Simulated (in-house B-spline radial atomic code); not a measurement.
Whole-atom quantities along the 31-electron series, configuration 1s2 2s2 2p6 3s2 3p6 3d10 4s2 4p1/2(1). Breit and QED terms are first order and not part of the total energy; the density at the nucleus is averaged over the nuclear charge. Computed with a radial B-spline atomic code at the basis-set limit: Dirac-Hartree-Fock, jj configuration that fills j = l - 1/2 first, finite nuclei.

For ions that NIST doesn't list, the configuration is carried over from the isoelectronic series.

```tsv
ion	Z	E/Z² (Eh)	Σ<r²> (bohr²)	n(0)/Z³ (bohr⁻³)	Lamb diamagnetic shielding (ppm)	repulsion over attraction	Breit energy (eV)	vacuum polarisation (eV)
Cm65+	96	-2.994	0.6319	8.526	12371.5	0.05869	1088.88	-280.34
Bk66+	97	-3.0073	0.61378	8.9842	12597.9	0.05788	1130.13	-298.68
Cf67+	98	-3.0208	0.59632	9.4433	12829.1	0.057079	1172.67	-318.14
Es68+	99	-3.0344	0.57947	9.9553	13065.9	0.056286	1216.57	-339
Fm69+	100	-3.0483	0.56321	10.468	13308	0.055501	1261.83	-361.15
Md70+	101	-3.0624	0.54752	11.049	13556.5	0.054723	1308.56	-384.96
No71+	102	-3.0767	0.53236	11.67	13811.3	0.053951	1356.79	-410.41
Lr72+	103	-3.0912	0.51772	12.271	14071.9	0.053188	1406.51	-437.36
Rf73+	104	-3.1059	0.50355	12.976	14340.3	0.052429	1457.91	-466.48
Db74+	105	-3.121	0.48986	13.731	14616.1	0.051675	1510.99	-497.67
Sg75+	106	-3.1363	0.47661	14.54	14899.7	0.050927	1565.81	-531.09
Bh76+	107	-3.1519	0.46378	15.408	15191.6	0.050183	1622.46	-566.93
Hs77+	108	-3.1679	0.45136	16.369	15492.8	0.049442	1681.04	-605.54
Mt78+	109	-3.1841	0.43934	17.255	15801.2	0.048712	1741.44	-646.18
Ds79+	110	-3.2006	0.42769	18.251	16119.9	0.047983	1803.96	-690.04
Rg80+	111	-3.2176	0.41639	19.41	16450.3	0.047254	1868.74	-737.7
Cn81+	112	-3.235	0.40543	20.596	16791	0.046531	1935.72	-788.59
Fl83+	114	-3.2709	0.38448	23.26	17508.4	0.045092	2076.95	-902.35
Mc84+	115	-3.2895	0.37446	24.807	17887.8	0.044373	2151.53	-966.32
Lv85+	116	-3.3086	0.36473	26.395	18280	0.043659	2228.76	-1034.71
Ts86+	117	-3.3282	0.35528	28.162	18688.3	0.042945	2308.98	-1108.9
Og87+	118	-3.3484	0.34609	30.071	19112.8	0.042231	2392.3	-1189.02
```

With what power of Z does the column «vacuum polarisation (eV)» change over this range?

A fit of the logarithm of its size against log Z from Z = 96 to 118 has slope 6.99.

Cost: 22 timed runs behind this took 0.28 to 0.89 s of wall time each (median 0.45 s), on one thread (processor not recorded).
